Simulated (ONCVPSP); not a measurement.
## Plane-wave convergence, ONCV potential for einsteinium

- Element: Es
- Generator: ONCVPSP 4.0.1
- Type: optimised norm-conserving Vanderbilt (ONCV)
- Functional: PBE
- Relativity: fully relativistic
- Frozen core: [Xe] 4f14 5d10
- Valence charge: 21
- Reference configuration: 5f11 6s2 6p6 7s1.5 7p0.5
- Partial waves: 6s+7s: rc 2.10 bohr, ncon 5, nbas 8, qcut 7 1/bohr, 2 projectors; 6p+7p: rc 2.15 bohr, ncon 4, nbas 8, qcut 5.7 1/bohr, 3 projectors, debl 0.5 Ha; d scattering state at 0.22 Ha: rc 2.15 bohr, ncon 4, nbas 7, qcut 4.7 1/bohr, 3 projectors, debl 2.3 Ha; 5f: rc 1.40 bohr, ncon 5, nbas 10, qcut 13.7 1/bohr, 2 projectors, debl 1.2 Ha
- Local potential: polynomial inside 0.95 bohr (lpopt 4, dvloc0 0 Ha)
- Core correction: Teter function, fcfact 5.25, rcfact 1.7

Open shells are filled in proportion to 2j + 1.

In the d channel the program set the typed energies aside and used 0.050, 2.350, 4.650 Ha (j = l + 1/2; the other j can differ).

For each optimised wave give the share of its norm inside rc, the residual kinetic energy above qcut (Ha) and the cutoffs (Ha) for errors of 10, 1, 0.1 and 0.01 mHa per electron.

```
               wave  norm inside rc  residual KE  10 mHa  1 mHa  0.1 mHa  0.01 mHa
                 6s           0.961      2.1e-06    14.0   17.7     20.5      22.9
                 7s           0.065      8.2e-07    10.7   15.5     19.0      21.8
           6p j=3/2           0.794      1.4e-05     6.0   11.5     14.1      18.5
           7p j=3/2           0.021      1.7e-06     2.5    4.5     11.6      14.4
p projector 3 j=3/2           0.052      1.0e-05     3.7   10.3     13.7      16.6
           6p j=1/2           0.920      5.8e-06     6.2    7.8     10.6      15.5
           7p j=1/2           0.025      3.2e-06     4.0    6.1      7.9      14.4
p projector 3 j=1/2           0.053      1.2e-05     5.0    6.9     12.8      16.6
d projector 1 j=5/2           0.377      8.3e-05     4.4    6.0     10.5      32.4
d projector 2 j=5/2           0.128      3.4e-04     5.8    7.5     18.2      35.3
d projector 3 j=5/2           0.124      4.8e-03     9.1   18.8     59.2      68.0
d projector 1 j=3/2           0.422      6.2e-05     4.9    6.7      8.9      32.4
d projector 2 j=3/2           0.130      2.9e-04     6.3    7.6     19.2      39.5
d projector 3 j=3/2           0.132      3.3e-03     9.0   13.4     42.2      64.9
           5f j=7/2           0.734      6.0e-07    56.7   67.6     76.8      84.1
f projector 2 j=7/2           0.084      9.6e-08    49.1   62.3     73.0      81.4
           5f j=5/2           0.763      2.8e-07    57.6   68.3     77.4      84.4
f projector 2 j=5/2           0.078      1.1e-07    49.6   62.8     73.5      81.8
```

The occupied waves need 68 Ha and 77 Ha for 1 and 0.1 mHa. Note: ghosts flagged at negative energy: s at -222.1 eV; GHOST(+) flagged for p3/2 at 67.8 eV, p1/2 at 146.8 eV, d5/2 at 188.9 eV, d3/2 at 219.8 eV. A true bound ghost makes a file unfit for plane-wave use.

Cost: the ONCVPSP run behind this took 17 s (wall time) on one thread (processor not recorded).
